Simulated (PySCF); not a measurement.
Estimate the missing entries of this data sheet.

Species: C₅H₆Cl₂.
Z-matrix (Å and degrees, PBE0-D3(BJ)/def2-SVP geometry), rows numbered from 1:
```
C 
C   1  1.3380
C   2  1.4646  1  127.19
C   3  1.3444  2  120.75  1  -179.87
C   3  1.5024  2  121.81  1     0.18
Cl  5  1.7868  3  112.09  2    62.52
Cl  5  1.7868  3  112.12  2   -62.67
H   1  1.0926  2  120.38  3  -179.98
H   1  1.0915  2  122.34  3     0.02
H   2  1.0955  1  118.83  3   179.99
H   4  1.0931  3  120.77  2     0.02
H   4  1.0928  3  121.91  2  -179.99
H   5  1.0951  3  110.19  2   179.93
```

```tsv
property	level	value
point group	PBE0-D3(BJ)/def2-SVP	Cs
rotational constants A, B, C	PBE0-D3(BJ)/def2-SVP	1.848, 1.469, 1.355 GHz
dipole moment	wB97X-D/def2-SVPD	2.05 D
HOMO energy	wB97X-D/def2-SVPD	?
LUMO energy	wB97X-D/def2-SVPD	0.28 eV
lowest singlet excitation	TDDFT wB97X-D/def2-SVPD	5.68 eV (218 nm, f = 0.441)
lowest triplet excitation (Tamm–Dancoff)	TDA wB97X-D/def2-SVPD	3.26 eV
static isotropic polarisability	wB97X-D/def2-SVPD	90.8 au
vertical ionisation energy	ΔSCF wB97X-D/def2-SVPD	9.15 eV
electronic spatial extent ⟨r²⟩ about the centre of nuclear charge	wB97X-D/def2-SVPD	1080 bohr²
13C chemical shifts (computed TMS as zero) by class	GIAO PBE0/pcSseg-1	153.2 (C3), 137.6 (C2), 131.7 (C1), 125.8 (C4), 85.3 (C5) ppm
1H chemical shifts (computed TMS as zero) by class	GIAO PBE0/pcSseg-1	?
isotropic shieldings of nuclei other than C and H, by class	GIAO PBE0/pcSseg-1	?
```

Electronic properties: PySCF, gas phase, density fitting. The shieldings hold no spin–orbit term; for a carbon that bears several chlorines this term is known to matter.

Question: Give the HOMO energy.

Answer: -9.01 eV.

Question: What are the isotropic shieldings of nuclei other than C and H, by class?

Answer: 656 (Cl6/Cl7) ppm.

Question: The 1H chemical shifts (computed TMS as zero) by class?

Answer: 6.41 (H9), 6.11 (H10), 6.08 (H13), 5.94 (H8), 5.42 (H12), 5.19 (H11) ppm.

The 10 singlets span 5.68 to 7.32 eV, and their oscillator strengths add up to 0.61. No computed singlet falls in the visible range (750 to 380 nm, 1.65 to 3.26 eV); S1 lies 2.42 eV above its blue end. The principal polarisabilities are 78.0, 83.9 and 110.5 au; their mean is the isotropic value.

One conformer stands for the species.

Wall-clock times with 13 atoms in the input: PBE0/pcSseg-1 NMR shielding, 28 s; PBE0-D3(BJ)/def2-SVP geometry optimisation, 60 s; TDDFT wB97X-D/def2-SVPD, 1.7 min. They ran on one thread (processor not recorded). Each time covers all that its run computed.
